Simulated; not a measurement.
The gradient vanishes at this geometry of ClH3Si3.

```xyz
7

Cl     2.2318    -1.6182    -0.0558
Si     2.5044     2.0309    -0.0858
Si    -1.1155    -0.0992     0.0334
Si     1.2189     0.2108    -0.0371
H     -1.6945     0.5307     1.2605
H     -1.7657     0.5156    -1.1654
H     -1.3794    -1.5706     0.0503
```
Charge 0, spin multiplicity 1.

Question: Minimum or saddle, according to PBE/def2-TZVP, restricted as run?

Answer: First-order saddle, 106i cm⁻¹. Vibrational wavenumbers (cm⁻¹): 106i, 35, 100, 113, 320, 458, 484, 504, 582, 823, 890, 907, 2152, 2166, 2175. The lowest imaginary mode moves mainly H7, H5, H6. Stepping along it and relaxing lowers the energy by 12.1 kcal/mol: it rearranges (formed Si2–Si3), and the point group is then Cs (minimum). Another start of this set ends 7.97 kcal/mol lower than the final point (Cl[Si@@H]1[Si][SiH2]1; C1).
